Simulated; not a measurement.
Results at the PBE0-D4/def2-TZVP geometry: LUMO energy (PBE0/def2-TZVPP) 0.27 eV; size of the dipole moment (PBE/def2-TZVPP) 1.92 D; LUMO energy (ωB97M-V/def2-TZVPP) 1.82 eV.

Each molecule was computed in one conformer, which needn't be the lowest.

(1) Which molecule gave them?
A. `O[Si@H]1C[C@@H]1[SiH3]`
B. `C=C[SiH2][SiH2]O`
C. `[SiH3]CSSS`
D. `[CH3][AlH][CH2]S`

## Answers

(1) A. The others give `[SiH3]CSSS`: -1.12, 2.02, 0.93; `[CH3][AlH][CH2]S`: -0.12, 1.14, 1.43; `C=C[SiH2][SiH2]O`: -0.64, 1.06, 1.21.

Wall time of a run on species here: PBE0-D4/def2-TZVP vibrational analysis, 3.6 min. It ran on 2 threads of Arm Neoverse V1. Shared host; development build.
